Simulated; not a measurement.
Reactions of CH₄OSiTe (`O=C[Te][SiH3]`).

Isolated molecules relaxed with PBE0-D4/def2-TZVP; ΔE leaves out vibrations. CCSD(T)/CBS is the MP2 limit (def2-TZVPP, def2-QZVPP) plus CCSD(T) − MP2 in def2-TZVPP, frozen cores. This one scheme is used for every species, atoms too. DFT in def2-TZVPP. B3LYP here is the variant with VWN-RPA as its local correlation; programs differ in this. No spin–orbit coupling; open shells (•) take unrestricted orbitals. Spin–orbit coupling would lower the free atoms: a little for C, O, Si; strongly for Te. def2 core potentials past Kr. Bonds to Br, Te are less sure, by a few kJ/mol each and by 10 to 20 or more in all where they break to atoms, as the def2 sets lack core-valence functions. Scalar relativity is left out up to krypton. Each species was taken in one conformer, which may not be the lowest. Close contacts that the SMILES don't draw, and that count in the energies: Al···Te 2.86 Å in `O=C[Te][SiH2][AlH2]`.

```json
{"reaction": "`O=C[Te][SiH3]` + `[AlH2][SiH3]` → `O=C[Te][SiH2][AlH2]` + SiH₄", "B3LYP-D4 (kJ/mol)": "-25", "CCSD(T)/CBS(def2) (kJ/mol)": "-32"}
{"reaction": "`O=C[Te][SiH3]` + `CB(C)S` → `CB(S)C[SiH3]` + `O=C[TeH]`", "B3LYP-D4 (kJ/mol)": "49", "CCSD(T)/CBS(def2) (kJ/mol)": "52"}
{"reaction": "`O=C[Te][SiH3]` + `C[Si](O)(O)Br` → `C[Si](O)(Br)O[SiH3]` + `O=C[TeH]`", "B3LYP-D4 (kJ/mol)": "-50", "CCSD(T)/CBS(def2) (kJ/mol)": "-44"}
{"reaction": "`O=C[Te][SiH3]` + `NBS` → `[SiH3]NBS` + `O=C[TeH]`", "B3LYP-D4 (kJ/mol)": "15", "CCSD(T)/CBS(def2) (kJ/mol)": "18"}
{"reaction": "`O=C[Te][SiH3]` → `O=C[TeH]` + `[SiH2]`", "B3LYP-D4 (kJ/mol)": "288", "CCSD(T)/CBS(def2) (kJ/mol)": "297"}
{"reaction": "`O=C[Te][SiH3]` → C• + 4 H• + O• + Si• + Te•", "B3LYP-D4 (kJ/mol)": "2630", "CCSD(T)/CBS(def2) (kJ/mol)": "2640"}
{"reaction": "`O=C[Te][SiH3]` + `C=N` → `N=C[Te][SiH3]` + `C=O`", "B3LYP-D4 (kJ/mol)": "23", "CCSD(T)/CBS(def2) (kJ/mol)": "19"}
{"reaction": "`O=C[Te][SiH3]` + `OBO` → `OB(O)[Te][SiH3]` + `C=O`", "B3LYP-D4 (kJ/mol)": "-27", "CCSD(T)/CBS(def2) (kJ/mol)": "-39"}
```

Largest T1 diagnostic: 0.016, for `O=C[TeH]`.

Wall-clock times of runs on species here (3 to 14 atoms): PBE0-D4/def2-TZVPP single point (17 runs), 0.25 to 14 s each on 2 to 4 threads, plus one NVIDIA H100 GPU for one of the runs; PBE0-D4/def2-TZVP vibrational analysis (12 runs), 0.9 s to 3.6 min each on 2 to 4 threads, plus one NVIDIA H100 GPU for one of the runs. They ran on various AMD EPYC and Arm Neoverse processors (where recorded). Some hosts and some GPUs were shared, so the times are rough. The program was a development build.
